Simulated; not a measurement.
C₁₀H₂₂ (`CCCCCCCC(C)C`), one more setting.

```yaml
crystal:
  periodic: [false, false, false]
  atoms:
    - {symbol: C, position_ang: [1.114900, -1.951738, -3.938248]}
    - {symbol: C, position_ang: [-0.017873, -1.705279, -2.954755]}
    - {symbol: C, position_ang: [0.108767, -0.406233, -2.168295]}
    - {symbol: C, position_ang: [1.296261, -0.367641, -1.218878]}
    - {symbol: C, position_ang: [1.442837, 0.945486, -0.457575]}
    - {symbol: C, position_ang: [0.251120, 1.346215, 0.405836]}
    - {symbol: C, position_ang: [-0.109252, 0.326477, 1.473670]}
    - {symbol: C, position_ang: [-1.293749, 0.711881, 2.356523]}
    - {symbol: C, position_ang: [-1.689550, -0.454456, 3.250342]}
    - {symbol: C, position_ang: [-1.013825, 1.951151, 3.195106]}
    - {symbol: H, position_ang: [2.077380, -2.061333, -3.433653]}
    - {symbol: H, position_ang: [0.944803, -2.862880, -4.516520]}
    - {symbol: H, position_ang: [1.205532, -1.122195, -4.645934]}
    - {symbol: H, position_ang: [-0.967394, -1.695932, -3.500170]}
    - {symbol: H, position_ang: [-0.081951, -2.544535, -2.251767]}
    - {symbol: H, position_ang: [0.178221, 0.436398, -2.868977]}
    - {symbol: H, position_ang: [-0.814729, -0.251084, -1.600634]}
    - {symbol: H, position_ang: [1.217127, -1.203190, -0.513400]}
    - {symbol: H, position_ang: [2.220439, -0.539507, -1.779489]}
    - {symbol: H, position_ang: [1.639748, 1.749054, -1.176926]}
    - {symbol: H, position_ang: [2.333746, 0.884528, 0.178412]}
    - {symbol: H, position_ang: [-0.625233, 1.527170, -0.227518]}
    - {symbol: H, position_ang: [0.481823, 2.307187, 0.875662]}
    - {symbol: H, position_ang: [0.765147, 0.142154, 2.113379]}
    - {symbol: H, position_ang: [-0.338611, -0.632365, 0.995485]}
    - {symbol: H, position_ang: [-2.141822, 0.934216, 1.694127]}
    - {symbol: H, position_ang: [-1.931910, -1.343397, 2.662009]}
    - {symbol: H, position_ang: [-2.559731, -0.209466, 3.864855]}
    - {symbol: H, position_ang: [-0.869911, -0.717396, 3.927067]}
    - {symbol: H, position_ang: [-0.152038, 1.784534, 3.850124]}
    - {symbol: H, position_ang: [-0.800943, 2.827376, 2.579824]}
    - {symbol: H, position_ang: [-1.869344, 2.194828, 3.830315]}
basis:
  gaussian: {orbitals: 6-31G, final_grid: {core_spheres: 5, valence_spheres: 4, degree: 11}, nuclear_model: gaussian}
total_charge: 1
magnetization: {spin_polarized: true, initial_magnetization: 1}
hamiltonian: {xc: {name: SVWN5}}
accuracy: high
output: {forces: true}
```

```sh
$ dft run in.yaml --threads 4 --pin off --events-out ev --progress --plain --max-ram 41984MiB --backend cpu
```

It prints (some lines left out):

```
Functional definition: SVWN5
  name "SVWN5"
  cite "Dirac, Proc. Camb. Phil. Soc. 26, 376 (1930) doi:10.1017/S0305004100016108"
  cite "Slater, Phys. Rev. 81, 385 (1951) doi:10.1103/PhysRev.81.385"
  cite "Vosko, Wilk & Nusair, Can. J. Phys. 58, 1200 (1980) doi:10.1139/p80-159"
  exchange = slater_x
  correlation = vwn5_c
3862 factors; integrals over basis functions are off by at most 1.4e-8 eV
mean field evaluation 1: about -10580.4751 eV, gradient 8.2e1 eV
mean field evaluation 2: about -10499.5798 eV, gradient 1.4e2 eV
mean field evaluation 4: about -10612.6359 eV, gradient 2.0e1 eV
mean field evaluation 8: about -10615.8236 eV, gradient 3.7e0 eV
mean field evaluation 16: about -10615.9755 eV, gradient 4.1e-1 eV
mean field evaluation 32: about -10615.9778 eV, gradient 5.8e-5 eV
mean field -10615.97775202 eV, -390.1299866186 hartree, gradient 6.7e-8 eV, S^2 0.750216; 10 other end points of the search recorded, 0 dependent functions left out
the calculation of the forces begins
reference -10615.97775243 eV, -390.1299866336 hartree; 41, 40 occupied and 93, 94 virtual orbitals, 3862 factors
Total energy: -10615.97775243 eV, -390.1299866336 hartree
Atom 0 at     1.114900    -1.951738    -3.938248 Å, force    -1.215655     0.327542    -0.275107 eV/Å
Atom 1 at    -0.017873    -1.705279    -2.954755 Å, force     1.710352     0.395895     0.873642 eV/Å
Atom 2 at     0.108767    -0.406233    -2.168295 Å, force     0.488763    -0.297128    -0.786761 eV/Å
Atom 3 at     1.296261    -0.367641    -1.218878 Å, force    -0.723312     0.719409     0.396726 eV/Å
Atom 4 at     1.442837     0.945486    -0.457575 Å, force    -0.401561    -1.097363    -0.657253 eV/Å
Atom 5 at     0.251120     1.346215     0.405836 Å, force    -0.018745    -0.476174     0.834579 eV/Å
Atom 6 at    -0.109252     0.326477     1.473670 Å, force     0.323140     0.241053    -0.848308 eV/Å
Atom 7 at    -1.293749     0.711881     2.356523 Å, force    -0.109531     0.616437     0.641861 eV/Å
Atom 8 at    -1.689550    -0.454456     3.250342 Å, force     0.376848    -0.332908    -0.011313 eV/Å
Atom 9 at    -1.013825     1.951151     3.195106 Å, force    -0.009201    -0.377965    -0.002214 eV/Å
Atom 10 at     2.077380    -2.061333    -3.433653 Å, force     0.595466    -0.047633     0.475874 eV/Å
Atom 11 at     0.944803    -2.862880    -4.516520 Å, force     0.094827    -0.422523    -0.202245 eV/Å
Atom 12 at     1.205532    -1.122195    -4.645934 Å, force     0.130612     0.358722    -0.218710 eV/Å
Atom 13 at    -0.967394    -1.695932    -3.500170 Å, force    -0.709330     0.091162    -0.450747 eV/Å
Atom 14 at    -0.081951    -2.544535    -2.251767 Å, force    -0.137780    -0.466113     0.196929 eV/Å
Atom 15 at     0.178221     0.436398    -2.868977 Å, force    -0.098445     0.391645    -0.427649 eV/Å
Atom 16 at    -0.814729    -0.251084    -1.600634 Å, force    -0.601461     0.280330     0.587854 eV/Å
Atom 17 at     1.217127    -1.203190    -0.513400 Å, force     0.285944    -0.542284     0.538811 eV/Å
Atom 18 at     2.220439    -0.539507    -1.779489 Å, force     0.588251    -0.415531    -0.627290 eV/Å
Atom 19 at     1.639748     1.749054    -1.176926 Å, force    -0.319331     0.447962    -0.321047 eV/Å
Atom 20 at     2.333746     0.884528     0.178412 Å, force     0.317546    -0.228881     0.513805 eV/Å
Atom 21 at    -0.625233     1.527170    -0.227518 Å, force    -0.314749     0.212112    -0.654986 eV/Å
Atom 22 at     0.481823     2.307187     0.875662 Å, force    -0.168383     0.612701     0.344379 eV/Å
Atom 23 at     0.765147     0.142154     2.113379 Å, force     0.188547    -0.162748     0.557046 eV/Å
Atom 24 at    -0.338611    -0.632365     0.995485 Å, force     0.149595    -0.656534    -0.339454 eV/Å
Atom 25 at    -2.141822     0.934216     1.694127 Å, force    -0.206107     0.318265    -0.578875 eV/Å
Atom 26 at    -1.931910    -1.343397     2.662009 Å, force    -0.031697    -0.365870    -0.325687 eV/Å
Atom 27 at    -2.559731    -0.209466     3.864855 Å, force    -0.348381     0.492360     0.218285 eV/Å
Atom 28 at    -0.869911    -0.717396     3.927067 Å, force     0.317677    -0.141896     0.368904 eV/Å
Atom 29 at    -0.152038     1.784534     3.850124 Å, force     0.305233    -0.263995     0.302002 eV/Å
Atom 30 at    -0.800943     2.827376     2.579824 Å, force    -0.118053     0.488137    -0.401967 eV/Å
Atom 31 at    -1.869344     2.194828     3.830315 Å, force    -0.341081     0.301815     0.278917 eV/Å
Dipole moment:     0.052097    -0.023192    -0.128880 e Å
```

It took 12 s on 4 threads of an AMD EPYC 7R13 on a shared host, with 1.8 GiB of host memory at the peak.
